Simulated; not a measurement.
Cs, configuration [Xe] 6s1.

All-electron calculation, scalar-relativistic Kohn-Sham, TASK exchange with Perdew-Wang LDA correlation, spin-polarised, spherical densities, finite nucleus; open shells are filled with parallel spins first (spin-orbit coupling, left out, can overturn this in heavy ions); meta-GGA in the generalised Kohn-Sham scheme; Fermi nuclear charge, rms radius 4.8041 fm. Program: a radial shooting solver on a logarithmic mesh with Libxc functionals.

Energy parts (eV):
part                      energy
total                 -211872.96
kinetic                223190.78
electron-nucleus      -512680.20
Hartree                 82811.39
exchange-correlation    -5194.93

Orbitals (lengths in bohr, moments of r in powers of bohr; r(max) is where P^2 peaks; r(90%) holds 90 % of the orbital's charge):
[
 {"orbital": "1s up", "occ.": "1", "eigenvalue (eV)": "-35862.41", "<r^2>": "0.0009268", "r(90%)": "0.0470", "<r>": "0.02613", "r(max)": "0.01679"},
 {"orbital": "1s down", "occ.": "1", "eigenvalue (eV)": "-35862.40", "<r^2>": "0.0009268", "r(90%)": "0.0470", "<r>": "0.02613", "r(max)": "0.01679"},
 {"orbital": "2s up", "occ.": "1", "eigenvalue (eV)": "-5650.096", "<r^2>": "0.01486", "r(90%)": "0.174", "<r>": "0.1122", "r(max)": "0.09492"},
 {"orbital": "2s down", "occ.": "1", "eigenvalue (eV)": "-5650.094", "<r^2>": "0.01486", "r(90%)": "0.174", "<r>": "0.1122", "r(max)": "0.09492"},
 {"orbital": "2p up", "occ.": "3", "eigenvalue (eV)": "-5067.293", "<r^2>": "0.01180", "r(90%)": "0.160", "<r>": "0.09829", "r(max)": "0.07620"},
 {"orbital": "2p down", "occ.": "3", "eigenvalue (eV)": "-5067.290", "<r^2>": "0.01180", "r(90%)": "0.160", "<r>": "0.09829", "r(max)": "0.07620"},
 {"orbital": "3s up", "occ.": "1", "eigenvalue (eV)": "-1183.257", "<r^2>": "0.1023", "r(90%)": "0.439", "<r>": "0.2991", "r(max)": "0.2726"},
 {"orbital": "3s down", "occ.": "1", "eigenvalue (eV)": "-1183.253", "<r^2>": "0.1023", "r(90%)": "0.439", "<r>": "0.2991", "r(max)": "0.2726"},
 {"orbital": "3p up", "occ.": "3", "eigenvalue (eV)": "-994.8731", "<r^2>": "0.1023", "r(90%)": "0.445", "<r>": "0.2970", "r(max)": "0.2666"},
 {"orbital": "3p down", "occ.": "3", "eigenvalue (eV)": "-994.8688", "<r^2>": "0.1023", "r(90%)": "0.445", "<r>": "0.2970", "r(max)": "0.2666"},
 {"orbital": "3d up", "occ.": "5", "eigenvalue (eV)": "-717.6273", "<r^2>": "0.08846", "r(90%)": "0.429", "<r>": "0.2736", "r(max)": "0.2204"},
 {"orbital": "3d down", "occ.": "5", "eigenvalue (eV)": "-717.6231", "<r^2>": "0.08845", "r(90%)": "0.429", "<r>": "0.2736", "r(max)": "0.2204"},
 {"orbital": "4s up", "occ.": "1", "eigenvalue (eV)": "-227.2874", "<r^2>": "0.5492", "r(90%)": "1.00", "<r>": "0.6973", "r(max)": "0.6439"},
 {"orbital": "4s down", "occ.": "1", "eigenvalue (eV)": "-227.2756", "<r^2>": "0.5492", "r(90%)": "1.00", "<r>": "0.6973", "r(max)": "0.6439"},
 {"orbital": "4p up", "occ.": "3", "eigenvalue (eV)": "-166.4563", "<r^2>": "0.6264", "r(90%)": "1.08", "<r>": "0.7416", "r(max)": "0.6740"},
 {"orbital": "4p down", "occ.": "3", "eigenvalue (eV)": "-166.4438", "<r^2>": "0.6264", "r(90%)": "1.08", "<r>": "0.7416", "r(max)": "0.6740"},
 {"orbital": "4d up", "occ.": "5", "eigenvalue (eV)": "-77.1667", "<r^2>": "0.8196", "r(90%)": "1.27", "<r>": "0.8381", "r(max)": "0.7211"},
 {"orbital": "4d down", "occ.": "5", "eigenvalue (eV)": "-77.1508", "<r^2>": "0.8194", "r(90%)": "1.27", "<r>": "0.8380", "r(max)": "0.7211"},
 {"orbital": "5s up", "occ.": "1", "eigenvalue (eV)": "-29.0390", "<r^2>": "3.476", "r(90%)": "2.55", "<r>": "1.754", "r(max)": "1.554"},
 {"orbital": "5s down", "occ.": "1", "eigenvalue (eV)": "-28.9977", "<r^2>": "3.486", "r(90%)": "2.55", "<r>": "1.756", "r(max)": "1.555"},
 {"orbital": "5p up", "occ.": "3", "eigenvalue (eV)": "-14.8441", "<r^2>": "4.871", "r(90%)": "3.04", "<r>": "2.066", "r(max)": "1.779"},
 {"orbital": "5p down", "occ.": "3", "eigenvalue (eV)": "-14.8336", "<r^2>": "4.838", "r(90%)": "3.03", "<r>": "2.062", "r(max)": "1.781"},
 {"orbital": "6s up", "occ.": "1", "eigenvalue (eV)": "-2.3129", "<r^2>": "44.74", "r(90%)": "9.16", "<r>": "6.326", "r(max)": "5.564"}
]

The highest occupied level is 6s up at -2.313 eV. Summed over all electrons, <r^2> = 95.69 bohr^2, which gives a Langevin (diamagnetic) susceptibility term of -75.8 x 10^-6 cm^3/mol. The density falls to 0.001 e/bohr^3 at r = 4.46 bohr. The spin density at the nucleus is 5.277 e/bohr^3 (1s 0.035, 2s 0.009, 3s -0.004, 4s 0.000, 5s 0.195, 6s 5.041). The electron density at the nucleus is 3.071e+05 e/bohr^3 (large components only). For comparison, the ionisation energy in NIST's Atomic Spectra Database is 3.894 eV (measured). In exact Kohn-Sham theory the highest level is minus the ionisation energy, but local and semilocal functionals leave it too shallow, through self-interaction and a potential that decays too fast; potentials with the right tail come closer.

Empty levels of this run are not shown, since the potential may be unsettled where no density lies.

The run behind this took 0.44 s of wall time on one thread (processor not recorded).
